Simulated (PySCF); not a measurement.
## Finite-field polarisability of S+ (sulfur, charge +1)

[Ne] 3s2 3p3, high-spin 4S determinant. Computed with PySCF 2.14 in aug-cc-pVTZ-DK, with scalar relativity by spin-free X2C-1e. Frozen: [Ne]. Energy changes in a uniform field (μhartree):

```json
{"axis": "x", "F (au)": "0.0043", "HF": "-100.366", "MP2": "-97.555", "CCSD": "-97.298", "CCSD(T)": "-97.271"}
{"axis": "x", "F (au)": "0.0086", "HF": "-401.545", "MP2": "-390.310", "CCSD": "-389.277", "CCSD(T)": "-389.169"}
```

(1) Derive α along x at CCSD(T) from the two fields.

(2) And the mean polarisability at each level?

## Answers

(1) With ΔE = −αF²/2 − γF⁴/24, α = −(16 ΔE(F) − ΔE(2F))/(6F²) = 10.52 bohr³.

(2) HF 10.86, MP2 10.55, CCSD 10.52, CCSD(T) 10.52 bohr³.
